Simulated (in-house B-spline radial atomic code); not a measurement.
Orbital energies and mean radii along the 51-electron series, configuration [Kr] 4d10 4f5. The effective charge is n√(-2ε), a non-relativistic measure. Computed with a B-spline radial code for spherical atoms: non-relativistic Hartree-Fock, average of the configuration, point nuclei.

For ions that NIST doesn't list, the configuration is carried over from the isoelectronic series.

This level leaves out relativity, spin-orbit splitting included, which matters for heavy ions.

| ion | Z | energy of 4f (Eh) | mean radius of 4f (bohr) | energy of 2p (Eh) | mean radius of 2p (bohr) | energy of 4s (Eh) | mean radius of 4s (bohr) | effective charge of 4f |
| --- | --- | --- | --- | --- | --- | --- | --- | --- |
| Fl63+ | 114 | -154.76 | 0.22028 | -1151.76 | 0.046277 | -190.14 | 0.26204 | 70.372 |
| Mc64+ | 115 | -159.28 | 0.21754 | -1175.64 | 0.045854 | -195.11 | 0.2592 | 71.394 |
| Lv65+ | 116 | ? | ? | ? | ? | ? | ? | ? |
| Ts66+ | 117 | ? | ? | ? | ? | ? | ? | ? |
| Og67+ | 118 | -173.25 | 0.20971 | -1248.81 | 0.044631 | -210.41 | 0.25102 | 74.458 |

(1) Fill in the row of Lv65+.

(2) Fill in the row of Ts66+.

(3) How does the screening of 4f change?

Results:

(1) energy of 4f (Eh): -163.88; mean radius of 4f (bohr): 0.21486; energy of 2p (Eh): -1199.78; mean radius of 2p (bohr): 0.045439; energy of 4s (Eh): -200.15; mean radius of 4s (bohr): 0.25641; effective charge of 4f: 72.416.

(2) energy of 4f (Eh): -168.53; mean radius of 4f (bohr): 0.21226; energy of 2p (Eh): -1224.17; mean radius of 2p (bohr): 0.045031; energy of 4s (Eh): -205.25; mean radius of 4s (bohr): 0.25369; effective charge of 4f: 73.437.

(3) Z less the effective charge goes from 43.63 at Z = 114 to 43.54 at Z = 118.

Timing: 5 timed runs behind this needed 0.05 to 0.09 s of wall time each (median 0.09 s), on one thread (processor not recorded).
